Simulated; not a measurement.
The gradient vanishes at this geometry of SiI4.

```xyz
5

I      2.1761    -0.9907     0.4398
Si     0.0000     0.0000     0.0000
I     -1.4059    -1.6124    -1.1551
I     -1.0454     0.6264     2.1036
I      0.2751     1.9767    -1.3884
```
Charge 0, spin multiplicity 1.

### Question
Is this stationary point a minimum or a saddle point for PBE0/def2-TZVP with def2 ECPs, unrestricted? Give the evidence from the Hessian.

### Answer
Minimum. Harmonic wavenumbers (cm⁻¹): 58, 58, 92, 92, 92, 170 (the lowest ones). No other multiplicity that converged ends lower. At this point <S²> = 0.00. Spin–orbit coupling is left out, which matters for heavy atoms.
